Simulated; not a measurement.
Species: Hg III. Configuration: [Xe] 4f14 5d10. Calculated with a radial shooting solver on a logarithmic mesh with Libxc functionals: Dirac Kohn-Sham, LDA (Slater exchange, Perdew-Wang correlation), spin-unpolarised, spherical densities, finite nucleus; Fermi nuclear charge, rms radius 5.4648 fm.

Normalised radial functions P(r) = r R(r) (large component), r in bohr:

r           5s1/2   4f7/2    5p3/2
0.001568   0.1186  0.0000   0.0035
0.002125   0.1438  0.0000   0.0061
0.00288    0.1707  0.0000   0.0107
0.003903   0.1966  0.0000   0.0183
0.005289   0.2165  0.0000   0.0309
0.007168   0.2222  0.0000   0.0511
0.009715   0.2026  0.0001   0.0822
0.01317    0.1446  0.0004   0.1269
0.01784    0.0387  0.0011   0.1854
0.02418   -0.1096  0.0033   0.2493
0.03278   -0.2634  0.0094   0.2954
0.04442   -0.3437  0.0255   0.2811
0.0602    -0.2508  0.0651   0.1568
0.08094    0.0392  0.1499  -0.0795
0.1097     0.3926  0.3195  -0.3425
0.1487     0.4598  0.6020  -0.4034
0.2015     0.0156  0.9768  -0.0853
0.2731    -0.5933  1.3277   0.4316
0.3701    -0.6001  1.4737   0.5981
0.5015     0.2128  1.3139   0.0830
0.6797     1.0818  0.9273  -0.7280
0.9212     1.2181  0.5036  -1.1358
1.248      0.7416  0.2020  -0.9265
1.692      0.2643  0.0568  -0.4723
2.293      0.0525  0.0103  -0.1505
3.108      0.0051  0.0010  -0.0274
4.212      0.0002  0.0000  -0.0024
5.708      0.0000  0.0000  -0.0001
7.736      0.0000  0.0000  0.0000

5s1/2: eigenvalue -137.45 eV, 4 radial nodes at r = 0.0195, 0.0783, 0.203, 0.470 bohr, <r> = 0.902 bohr, 90 % of the charge inside 1.29 bohr. 4f7/2: eigenvalue -113.46 eV, 0 radial nodes, <r> = 0.486 bohr, 90 % of the charge inside 0.778 bohr. 5p3/2: eigenvalue -81.129 eV, 3 radial nodes at r = 0.0741, 0.212, 0.518 bohr, <r> = 1.07 bohr, 90 % of the charge inside 1.55 bohr.

The run behind this took 0.2 s (wall time) on one thread (processor not recorded).
